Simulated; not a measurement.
Two isomers of C3H7NSi: A = `C=C[SiH]1CN1`, B = `C#CN(C)[SiH3]`.

Calculated with an electronic-structure code (gas phase, PBE0-D4/def2-TZVP geometries, no zero-point term in ΔE). CCSD(T)/CBS is the MP2 limit (def2-TZVPP, def2-QZVPP) plus CCSD(T) − MP2 in def2-TZVPP, frozen cores. DFT in def2-TZVPP. B3LYP here is the variant with VWN-RPA as its local correlation; programs differ in this. Each species was taken in one conformer, which may not be the lowest.

Question: Which is lower in electronic energy at CCSD(T)/CBS, and by how much? (An estimate is asked.)

Answer: Computed: A, by 11.8 kcal/mol.

Question: Give E(B) − E(A) in kcal/mol with PBE0-D4, r2SCAN-D4, CCSD(T)/def2-TZVPP, B3LYP-D4, MP2/def2-TZVPP, PBE-D4, HF/def2-TZVPP. (Best estimate.)

Answer: the program gave: PBE0-D4 14.5, r2SCAN-D4 14.2, CCSD(T)/def2-TZVPP 10.9, B3LYP-D4 9.4, MP2/def2-TZVPP 9.5, PBE-D4 14.9, HF/def2-TZVPP 3.3. None reverses the order clearly.

Largest T1 diagnostic: 0.012.

In def2-TZVPP, CCSD(T) changes the Hartree–Fock value by +7.5 kcal/mol (the triples alone add +0.8 kcal/mol) and MP2 changes it by +6.2 kcal/mol.

Wall-clock times of runs on species here (12 atoms): PBE-D4/def2-TZVPP single point (2 runs), 2.1 to 3.4 s each; PBE0-D4/def2-TZVP vibrational analysis, 2.2 min. They ran on 4 threads of AMD EPYC 7R13 or Intel Xeon Platinum 8488C. The hosts were shared, and the program was a development build.
